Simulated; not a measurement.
A geometry optimisation was started from the structure below. C2H8Cl2Si2 (intended: SMILES C[C@@H]([SiH3])[SiH](Cl)Cl), torsions set: Si3-C2-Si4-Cl5 = 60 deg, H7-C1-C2-Si3 = -120 deg, Si4-C2-Si3-H11 = 120 deg.

```xyz
14

C      0.3017     1.2537    -0.9787
C      0.5422     0.0714    -0.0421
Si    -0.2262     0.3913     1.6378
Si    -0.1635    -1.5154    -0.7571
Cl    -2.2397    -1.3349    -0.9642
Cl     0.2710    -3.1457     0.4867
H     -0.2695     0.9382    -1.8782
H      1.2710     1.6887    -1.3026
H     -0.2703     2.0466    -0.4514
H      1.6350    -0.0663     0.0971
H      0.8308     0.4267     2.6592
H     -0.9320     1.6812     1.6210
H     -1.1765    -0.6847     1.9562
H      0.4261    -1.7507    -2.0835
```
Charge 0, spin multiplicity 1.

Level of theory: PBE-D3(BJ)/def2-TZVP, restricted.

After 27 energy evaluations the energy has fallen by 6.75 kcal/mol and the intended bonds are there. The end point (C1): minimum. The set torsions now read 58, 177, 172°.

Final geometry:
```xyz
14

C      0.4798     1.2159    -0.9440
C      0.4914    -0.0316    -0.0320
Si    -0.1321     0.3895     1.7094
Si    -0.4110    -1.4485    -0.8420
Cl    -2.4301    -1.0272    -0.9694
Cl    -0.1487    -3.1906     0.2329
H      0.8863     0.9982    -1.9437
H      1.0839     2.0272    -0.5114
H     -0.5421     1.5996    -1.0777
H      1.5268    -0.4009     0.0937
H      0.7946     1.4052     2.3021
H     -1.4990     0.9857     1.6253
H     -0.1622    -0.8175     2.5876
H      0.0626    -1.7048    -2.2305
```

Another start of this set ends 0.40 kcal/mol lower at this level (same bonds; that end against this one: another conformation, Cl–Si–C–Si torsions 61/180° against 58/63°; C1). On the way the run lingered on a plateau 3.39 kcal/mol above its end. Bonds are judged by distance (1.2 times the sum of covalent radii, 1.32 for bridging hydrogen, 1.5 where pieces are held stiffly; atoms across a flat four-ring of two O, N, S or halogen bridges, and doubly bridged s-block atoms, are not joined).
